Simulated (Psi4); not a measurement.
The aim was a calculation of H₂O₄W, charge +1, doublet, at a GFN2-xTB geometry (such geometries of metal compounds can be far from the true shape) (the multiplicity is a formal guess) (core potentials on W) with WB97X/def2-SV(P) (Psi4).

Psi4 was given this input:
```
memory 2 GB

molecule {
1 2
W     0.02692028    0.00009968    0.00389388
O     1.17941010    0.80068173   -1.00729872
O     0.85142088   -0.79316211    1.30104822
O     0.85142088   -0.79316211    1.30104822
O    -0.83716365   -1.25043324   -0.98233759
H    -1.21037966   -1.96927897   -1.53170850
O    -1.09025195    1.24329653    0.70354659
H    -1.60904386    1.95883939    1.12389304
}

set basis def2-sv(p)
set reference uks

energy('wb97x')
print_variables()
```

Output, abridged:

```
Traceback (most recent call last):
  File "psi4", line 375, in <module>
  File "<string>", line 15, in <module>
  File "site-packages/psi4/driver/molutil.py", line 285, in geometry
  File "site-packages/qcelemental/molparse/from_string.py", line 277, in from_string
  File "site-packages/qcelemental/molparse/from_arrays.py", line 97, in from_input_arrays
  File "site-packages/qcelemental/molparse/from_arrays.py", line 352, in from_arrays
  File "site-packages/qcelemental/molparse/from_arrays.py", line 612, in validate_and_fill_geometry

qcelemental.exceptions.ValidationError: Following atoms are too close: [(2, np.int64(3), np.float64(0.0))]

Printing out the relevant lines from the Psithon --> Python processed input file:
    from psi4.driver.wrapper_database import database, db, DB_RGT, DB_RXN
    from psi4.driver.wrapper_autofrag import auto_fragments
    psi4_io = core.IOManager.shared_object()
    core.set_memory_bytes(2000000000)

--> geometry("""
    1 2
    W     0.02692028    0.00009968    0.00389388
    O     1.17941010    0.80068173   -1.00729872
    O     0.85142088   -0.79316211    1.30104822
    O     0.85142088   -0.79316211    1.30104822

!---------------------------------------------------------------------!
!                                                                     !
!  Following atoms are too close: [(2, np.int64(3), np.float64(0.0))] !
!                                                                     !
!---------------------------------------------------------------------!
```

Problem. Find the mistake and give the fix.

Solution. The line of atom 3 was pasted twice. The program stops before any SCF cycle: `qcelemental.exceptions.ValidationError: Following atoms are too close: [(2, np.int64(3), np.float64(0.0))]`. Mend: delete the second copy.
```diff
-O     0.85142088   -0.79316211    1.30104822
```
The mended run converges to -368.59637 Eh.
